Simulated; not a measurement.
Isomers of CH$_{6}$GeOSi, relaxed with PBE0-D4/def2-TZVP; electronic energies, one conformer each and not always the lowest. Functionals use def2-TZVPP; CBS adds triple-zeta CCSD(T) − MP2 to the MP2 limit of def2-TZVPP and def2-QZVPP.

Outer-core shells of Ge are correlated without core-valence functions. Scalar relativity is left out up to krypton. Spin–orbit coupling is left out.

**Question.** Order them by energy at frozen-core CCSD(T)/CBS, lowest first. (Best estimate.)
A. `[CH3][GeH]1[O][SiH2]1`
B. `[GeH3][SiH]1CO1`
C. `[SiH3][CH]1[O][GeH2]1`
D. `O=[CH][GeH2][SiH3]`
E. `[OH][GeH]1[CH2][SiH2]1`
F. `O[CH]1[SiH2][GeH2]1`
G. `[CH3][Ge][O][SiH3]`
H. `[SiH3][GeH]1[CH2][O]1`

**Answer.** G (0.0 kcal/mol), A (17.8 kcal/mol), E (41.6 kcal/mol), B (47.0 kcal/mol), D (54.9 kcal/mol), H (59.3 kcal/mol), C (65.5 kcal/mol), F (73.0 kcal/mol).

**Question.** How do HF/CBS(def2), B3LYP, B2PLYP, MP2/CBS(def2) place them (kcal/mol, against `[CH3][Ge][O][SiH3]`)? (Best estimate.)

**Answer.** The program gave:
```tsv
isomer	HF/CBS(def2)	B3LYP	B2PLYP	MP2/CBS(def2)
`[CH3][GeH]1[O][SiH2]1`	27.6	21.5	19.4	16.1
`O=[CH][GeH2][SiH3]`	56.4	53.4	54.2	58.3
`[SiH3][GeH]1[CH2][O]1`	71.6	61.8	61.0	59.7
`[GeH3][SiH]1CO1`	55.1	48.7	48.2	47.7
`O[CH]1[SiH2][GeH2]1`	85.8	76.5	76.2	74.1
`[SiH3][CH]1[O][GeH2]1`	76.8	69.6	67.7	65.2
`[OH][GeH]1[CH2][SiH2]1`	52.7	46.5	44.6	40.7
```

B3LYP here is the variant with VWN-RPA as its local correlation; programs differ in this.

Wall times of runs on species here (10 atoms): PBE0-D4/def2-TZVPP single point (8 runs), 2.3 to 6.5 s each; PBE0-D4/def2-TZVP vibrational analysis (2 runs), 94 s to 7.9 min each. They ran on 2 to 4 threads of various AMD EPYC, Arm Neoverse and Intel Xeon processors (where recorded). Some hosts were shared, and the program was a development build.
